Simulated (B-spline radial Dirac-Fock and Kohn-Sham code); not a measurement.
## Total and shell-resolved photoionisation of No

System: atomic nobelium, [Rn] 5f14 7s2.

Input file task.json (cfg lists n, l and occupation; rrms is the nuclear radius in fm):

```json
{"items": [{
  "Z": 102,
  "q": 0,
  "cfg": [[1, 0, 2], [2, 0, 2], [2, 1, 6], [3, 0, 2], [3, 1, 6], [3, 2, 10], [4, 0, 2], [4, 1, 6], [4, 2, 10], [4, 3, 14], [5, 0, 2], [5, 1, 6], [5, 2, 10], [5, 3, 14], [6, 0, 2], [6, 1, 6], [7, 0, 2]],
  "A": 259,
  "rrms": 5.8989,
  "do": ["binding", "quiet", "photo"],
  "hv": [28.7, 34.6, 39.7, 40.5, 57.7, 185.0, 189.0, 212.0, 331.0, 1200.0, 1330.0, 1460.0, 3310.0, 4880.0, 5050.0, 18500.0, 19700.0, 22400.0, 31300.0, 33500.0, 46200.0, 70400.0, 106000.0, 134000.0]
}]}
```

Command: `python xray_run.py task.json out`

Model: independent-particle photoionisation in a Dirac-Hartree-Slater potential with a Latter tail, all multipoles, thresholds from Dirac-Fock ΔSCF. Program: a radial finite-basis atomic code.

Computed thresholds (eV): K 149203.9, L1 29234.9, L2 28260.1, L3 21854.3, M1 7688.0, M2 7242.5, M3 5715.8, M4 5034.4, M5 4748.8, N1 2107.0, N2 1898.9, N3 1477.4, N4 1152.6, N5 1078.6, N6 649.5, N7 629.2, O1 497.8, O2 409.6, O3 300.9, O4 171.0, O5 154.8, O6 10.21, O7 7.95, P1 72.35, P2 43.76, P3 26.48, Q1 5.47.

```tsv
photon energy (eV)	total (b)	K (%)	L (%)	M (%)	N (%)	O (%)	P (%)	Q (%)
34.6	1.809e+07	–	–	–	–	40.5	59.0	0.5
39.7	1.568e+07	–	–	–	–	60.1	39.4	0.4
40.5	1.558e+07	–	–	–	–	62.7	36.9	0.4
57.7	2.233e+07	–	–	–	–	75.1	24.7	0.1
185	5.251e+06	–	–	–	–	95.1	4.8	0.1
189	4.811e+06	–	–	–	–	94.9	5.0	0.1
212	2.582e+06	–	–	–	–	92.5	7.4	0.1
331	868500	–	–	–	–	89.9	9.9	0.2
1200	2.839e+06	–	–	–	85.1	14.4	0.5	0.0
1330	2.367e+06	–	–	–	84.9	14.6	0.5	0.0
1460	1.977e+06	–	–	–	84.5	14.9	0.5	0.0
3310	375300	–	–	–	83.2	16.0	0.8	0.0
4880	341500	–	–	55.7	36.3	7.6	0.5	0.0
5050	384000	–	–	63.7	29.7	6.2	0.4	0.0
18500	21330	–	–	73.7	20.6	5.1	0.6	0.0
19700	18160	–	–	73.7	20.6	5.1	0.6	0.0
22400	29770	–	56.2	32.3	9.0	2.3	0.3	0.0
31300	20420	–	73.1	19.7	5.5	1.4	0.2	0.0
33500	17240	–	73.3	19.6	5.5	1.4	0.2	0.0
46200	7629	–	74.0	19.1	5.3	1.4	0.2	0.0
70400	2556	–	74.4	18.7	5.2	1.4	0.2	0.0
106000	869.8	–	74.6	18.6	5.2	1.4	0.2	0.0
134000	468.2	–	74.7	18.5	5.2	1.4	0.2	0.0
```

Run: 5.9 s of CPU time on 1 thread of Intel(R) Xeon(R) 6975P-C (shared host), peak memory 0.49 GiB.
